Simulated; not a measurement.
Species: Zn4+. Configuration: [Ar] 3d8.

Method: Dirac Kohn-Sham, BLYP, spin-unpolarised, spherical densities, point nucleus; open shells fill j = l - 1/2 first; computed with a radial shooting solver on a logarithmic mesh with Libxc functionals.

Energy parts (eV):
part                       energy
total                  -48753.555
kinetic                 49667.538
electron-nucleus      -115894.500
Hartree                 19377.756
exchange-correlation    -1904.348

Orbitals (lengths in bohr, moments of r in powers of bohr; <r^-3> diverges for s and p1/2):
orbital,occ.,eigenvalue (eV),<r>,<r^-3>
1s1/2,2,-9593.348,0.05030,-
2s1/2,2,-1226.309,0.2260,-
2p1/2,2,-1088.255,0.1959,-
2p3/2,4,-1064.368,0.1993,769.8
3s1/2,2,-194.4462,0.6720,-
3p1/2,2,-150.4361,0.6905,-
3p3/2,4,-147.2376,0.7002,103.9
3d3/2,4,-73.5264,0.7723,11.47
3d5/2,4,-73.0966,0.7763,11.20

The highest occupied level is 3d5/2 at -73.097 eV. For comparison, the ionisation energy in NIST's Atomic Spectra Database is 83 eV (semi-empirical). In exact Kohn-Sham theory the highest level is minus the ionisation energy, but local and semilocal functionals leave it too shallow, through self-interaction and a potential that decays too fast; potentials with the right tail come closer.

Beside tabulated values, note that spin-unpolarised runs miss the spin-polarisation part of the exchange energy of open shells.

Time and hardware: the run behind this took 0.1 s (wall time) on one thread (processor not recorded).
